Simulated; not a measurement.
## Ligand exchange: C3H7FSn + CHF3O → C3H8OSn + CF4

Species: C3H7FSn `C[CH](C)[Sn][F]`, singlet; CHF3O `OC(F)(F)F`, singlet; C3H8OSn `C[CH](C)[Sn][OH]`, singlet; CF4 `FC(F)(F)F`, singlet. The partners trade F for OH: Sn–F and C–OH bonds give way to Sn–OH and C–F.

Shapes, held fixed at every level: PBE0-D4/def2-TZVP. Flexible molecules stand in one conformer, not always the lowest. Programs: an electronic-structure code. The zero-point and thermal change to 298 K, harmonic and unscaled (PBE0-D4/def2-TZVP), is -1.8 kJ/mol.

| level | kind | ΔH(298 K) (kJ/mol) | less CCSD(T)/def2-TZVPP |
| --- | --- | --- | --- |
| HF/def2-SVP | Hartree–Fock | +60.0 | +19.9 |
| B3LYP-D4/def2-TZVPP | global hybrid | +47.8 | +7.7 |
| BHLYP-D4/def2-TZVPP | global hybrid | +50.1 | +10.0 |
| PBE0-D4/def2-TZVPP | global hybrid | +46.1 | +6.0 |
| wB97X-V/def2-TZVPP | range-separated hybrid | +49.7 | +9.6 |
| CCSD/def2-SVP | coupled cluster or CI | +48.0 | +7.9 |
| CCSD/def2-TZVPP | coupled cluster or CI | +42.5 | +2.4 |
| CCSD(T)/def2-TZVPP | coupled cluster or CI | +40.1 | 0.0 |

The highest level, CCSD(T)/def2-TZVPP, gives ΔH(298 K) = +40.1 kJ/mol; the levels span +40.1 to +60.0. The column of differences is taken from that level and isn't an error. No measured value is set beside it here. For atoms past krypton def2 sets carry core potentials with scalar relativity. Outer-core shells of Sn are correlated, in sets that cover them unevenly.

Cost: 28 timed runs behind this (inputs of 5 to 13 atoms) took 1.6 s to 6.8 min of wall time each (median 4.5 s), on 2 to 8 threads of Arm Neoverse V1 or Arm Neoverse V2 (where recorded). Of these: PBE0-D4/def2-TZVPP single point (4 runs), 1.6 to 3.3 s each; CCSD(T)/def2-TZVPP single point (4 runs), 16 s to 6.8 min each. Each time covers all that its run computed. Some hosts were shared, and the program was a development build.
